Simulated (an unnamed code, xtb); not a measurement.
One start, two levels: [SiF5]−, start shape: square pyramidal.

```xyz
6

Si    -0.0143    -0.0303    -0.0319
F      0.4944     1.0480     1.1031
F     -0.2050     0.9301    -1.3551
F     -1.6490     0.0230     0.1539
F     -0.0350    -1.4389     0.8195
F      1.4089    -0.5318    -0.6895
```
Charge -1, spin multiplicity 1.

With GFN2-xTB (xtb) the first stationary point (first-order saddle, 57i cm⁻¹; C4v, square pyramidal, probably held by the symmetry of the start) lies 0.015 eV below the start; after following the imaginary mode down by a further 0.044 eV, the intended bonds are there, in a shape that is trigonal bipyramidal; point group D3h.

What does PBE0/def2-TZVPD, restricted in the unnamed code give from the same start?

The same connectivity: the first stationary point (first-order saddle, 101i cm⁻¹; C4v, square pyramidal, probably held by the symmetry of the start) lies 0.022 eV below the start; after following the imaginary mode down by a further 0.136 eV, the intended bonds are there, in a shape that is trigonal bipyramidal; point group D3h.
Bonds (Å): Si1–F2 1.628, Si1–F3 1.669, Si1–F4 1.628, Si1–F5 1.669, Si1–F6 1.628; angles (°): F2–Si1–F3 90.0, F2–Si1–F4 120.0, F2–Si1–F5 90.0, F2–Si1–F6 120.0, F3–Si1–F4 90.0, F3–Si1–F5 180.0, F3–Si1–F6 90.0, F4–Si1–F5 90.0, F4–Si1–F6 120.0, F5–Si1–F6 90.0.  Bonds are judged by distance (1.2 times the sum of covalent radii, 1.32 for bridging hydrogen, 1.5 where pieces are held stiffly; atoms across a flat four-ring of two O, N, S or halogen bridges, and doubly bridged s-block atoms, are not joined).
